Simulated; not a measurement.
Reactions of `[BH2][AlH][O]C`.

Program: an electronic-structure code. Geometries: PBE0-D4/def2-TZVP. ΔE: electronic, gas phase. CCSD(T)/CBS adds triple-zeta CCSD(T) − MP2 to the extrapolated MP2 energy (def2 sets, frozen cores). This one scheme is used for every species. Functionals use def2-TZVPP. B3LYP here is the variant with VWN-RPA as its local correlation; programs differ in this. For Br, Ge, Se outer-core shells are correlated without core-valence functions, which leaves a few kJ/mol of doubt a bond. Scalar relativity is left out up to krypton. One conformer a species, not always the lowest.

```csv
reaction,ωB97X-V (kJ/mol),B3LYP-D4 (kJ/mol),PBE-D4 (kJ/mol),ωB97M-V (kJ/mol),CCSD(T)/CBS(def2) (kJ/mol)
`[BH2][AlH][O]C` + `C/N=C/S` → `C[O][AlH][BH]S` + `C=NC`,-134,-136,-140,-139,-140
`[BH2][AlH][O]C` + `NC[SiH3]` → `[BH2][AlH][SiH3]` + `COCN`,147,151,127,156,154
`[BH2][AlH][O]C` + `C[SiH2]NCF` → `BN[SiH2]C` + `C[O][AlH][CH2]F`,-180,-190,-183,-191,-187
`[BH2][AlH][O]C` + `CN[SiH3]` → `[BH2][AlH][N](C)[SiH3]` + CH₃OH,38,39,32,36,32
`[BH2][AlH][O]C` + `BO` → `B[O][AlH][BH2]` + CH₃OH,-3,-4,0,-3,-5
`[BH2][AlH][O]C` + `C[N]([SiH3])[GeH3]` → `[BH2][AlH][N](C)[SiH3]` + `C[O][GeH3]`,21,22,18,21,22
`[BH2][AlH][O]C` + CH₃SH → `[BH2][AlH][S]C` + CH₃OH,24,25,12,23,19
`[BH2][AlH][O]C` + `FC[SiH2]Br` → `C[O][AlH][Br]` + `B[SiH2]CF`,-86,-87,-86,-86,-86
`[BH2][AlH][O]C` + CH₃OH → `C[O][AlH][O]C` + BH₃,-164,-170,-149,-168,-165
`[BH2][AlH][O]C` + `C[O][GeH2][SeH]` → `C[O][AlH][SeH]` + `[BH2][GeH2][O]C`,-76,-75,-74,-78,-82
```

Largest T1 diagnostic: 0.015, for `C[O][AlH][BH]S`.

Wall-clock times of runs on species here (4 to 14 atoms): PBE-D4/def2-TZVPP single point (27 runs), 0.4 to 18 s each; wB97X-V/def2-TZVPP single point (27 runs), 0.9 to 31 s each; wB97M-V/def2-TZVPP single point (27 runs), 1.1 to 39 s each; PBE0-D4/def2-TZVP vibrational analysis (19 runs), 3.5 s to 9.5 min each. They ran on 2 to 4 threads of various AMD EPYC, Arm Neoverse and Intel Xeon processors (where recorded). Some hosts were shared, and the program was a development build.
